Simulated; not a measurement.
The numbers below are computed, except where a source is named.
The gallium ion Ga4+, configuration [Ne] 3s1.75 3p6 3d9 4f0.25 (fractional occupations, a model configuration). Level of theory: Dirac Kohn-Sham, PBEsol, spin-unpolarised, spherical densities, point nucleus; open shells are shared between the two j in proportion to 2j + 1 (a radial shooting solver on a logarithmic mesh with Libxc functionals).

Radial electron density D(r) = 4 pi r^2 rho(r):

r (bohr)  D(r) (e/bohr)
0.00669           8.327
0.007726          10.34
0.008923          12.71
0.01022           15.29
0.01181           18.36
0.01363           21.72
0.01575           25.25
0.01804           28.61
0.02083           31.95
0.02406           34.82
0.02779           36.91
0.03184           37.94
0.03677           37.90
0.04246           36.75
0.04904           34.80
0.05618           32.74
0.06489           31.05
0.07494           30.64
0.08585           31.85
0.09915           34.80
0.1145            38.70
0.1322            42.21
0.1515            43.74
0.175             42.41
0.2021            37.99
0.2334            31.67
0.2674            25.89
0.3088            21.93
0.3566            21.17
0.4086            22.79
0.4718            25.15
0.5449            26.13
0.6293            24.55
0.721             20.86
0.8327            15.70
0.9616            10.56
1.111             6.366
1.272             3.573
1.469             1.747
1.697            0.7709
1.96             0.3161
2.245            0.1432
2.593           0.08624
2.995           0.07847
3.431           0.08004
3.963           0.07347
4.576           0.05571
5.285           0.03399
6.055           0.01703
6.993          0.006188
8.076          0.001605
9.327         0.0002826

D(r) has 4 maxima, at r = 0.0339, 0.154, 0.541, 3.38 bohr, and minima at 0.0726, 0.343, 2.92 bohr, inside which lie 2.11, 10.95, 26.81 electrons.

Time and hardware: the run behind this took 0.11 s of wall time on one thread (processor not recorded).
